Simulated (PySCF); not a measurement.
**How methods differ on the ionisation energy of Th⁷⁷⁺**

Th⁷⁷⁺ [Ne] 3s2 3p1 (2P) → Th⁷⁸⁺ [Ne] 3s2 (1S), as a difference of total energies. Computed with PySCF 2.14 in an even-tempered Gaussian basis (16 s from 26 bohr⁻², ratio 2.5; 12 p from 34 bohr⁻², ratio 2.5; 4 d from 130 bohr⁻², ratio 2.7; 4 f from 190 bohr⁻², ratio 2.7), with scalar relativity by spin-free X2C-1e. Correlated levels: outer shells: 1s2 frozen; virtual orbitals above 40 to 60 times the deepest correlated orbital energy dropped. The calculations carry no spin-orbit coupling.

```csv
method,ionisation energy (eV)
UHF,10309.4
MP2 (outer shells),10310.2
SCS-MP2 (outer shells),10310.1
CCSD (outer shells),10310.2
CCSD(T) (outer shells),10310.2
```

A first-order spin-orbit estimate (lowest level to lowest level, LS coupling) adds 559.6 eV.

Breit and QED terms and the two-electron picture change are absent.

First order in ζ underestimates the shift of j = l − 1/2 levels at high Z.

For comparison: 10970 ± 120 eV (theoretical estimate listed by NIST; NIST Atomic Spectra Database, ionization energies).
